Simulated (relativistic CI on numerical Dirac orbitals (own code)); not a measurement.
## Cm⁶⁴⁺: sensitivity of the levels to the model

Base calculation: Dirac-Coulomb-Breit CI, KLI orbitals optimised for each configuration, model QED (radiative potential, 1s self-energy scaled to tabulated hydrogen-like ionisation energies), unscaled Slater integrals.

Configurations in the expansion (outside the closed core [Ar] 3d10): 4s2.4p2, 4s2.4p.4d, 4s.4p3, 4s2.4d2, 4p4, 4s2.4p.4f, 4s.4p2.4d, 4s2.4f2, 4s.4p2.4f, 4p2.4d2, 4s2.4d.4f, 4s.4p.4d2, 4p3.4d, 4p2.4f2, 4s.4p.4d.4f, 4p3.4f, 4s.4p.4f2, 4p2.4d.4f, 4s2.4d.5s, 4s2.4p.5s, 4s2.4f.5s, 4s2.4p.5p, 4s.4p.4d.5s, 4p3.5s, 4s2.4p.5d, 4s.4p2.5s, 4s.4p.4f.5s, 4s2.4p.5f, 4p2.4d.5s, 4s2.4p.5g, 4s.4p2.5p, 4p2.4f.5s, 4s2.5s2, 4s.4p2.5d, 4s.4p2.5f, 4s2.4p.6s. Levels of other configurations are missing.

The lowest level and the first level of each name with at least 55 % of one term (blank where a level has no safe partner in the second run):

| Level | Base (eV) | Shift (eV) |
| --- | --- | --- |
| 4s2.4p2 3P_0 | 0.00 | 0.00 |
| 4s2.4p2 3P_1 | 387.34 | +0.16 |
| 4s2.4p2 1D_2 | 393.48 | +0.57 |
| 4s2.4p.4d 3F°_2 | 620.43 | -0.30 |
| 4s2.4p2 3P_2 | 785.53 | +1.90 |
| 4s2.4p2 1S_0 | 799.16 | +2.43 |
| 4s.4p3 3D°_3 | 940.68 | +2.27 |
| 4s.4p3 3P°_0 | 948.79 | +4.34 |
| 4s.4p3 1D°_2 | 962.75 | +6.69 |
| 4s2.4p.4f 3G_3 | 964.14 | +0.46 |
| 4s2.4p.4d 3P°_0 | 1035.35 | -2.91 |
| 4s2.4p.4d 3F°_4 | 1095.33 | +0.44 |
| 4p4 3P_2 | 1121.06 | +9.79 |
| 4s2.4p.4d 3D°_3 | 1121.26 | -0.20 |

At this charge energies of transitions that change n are usually good to better than 1 %, and those within a shell (Δn = 0) to a few per cent.

(1) One thing was changed in a second run, which moved the levels as shown. Which?
A. QED terms removed
B. valence Slater integrals scaled by 0.9
C. configuration mixing switched off
D. Breit term removed

Answers

(1) C. Configuration mixing switched off. Without mixing, levels that were pushed by configurations of the same parity and J return to their single-configuration places.

LS names give the leading component of a level, which can be under half, so a name can repeat, a term be missing and a line seem to break the LS rules.

Run times: two timed runs behind this needed 3.2 s of wall time each, on one thread (processor not recorded).
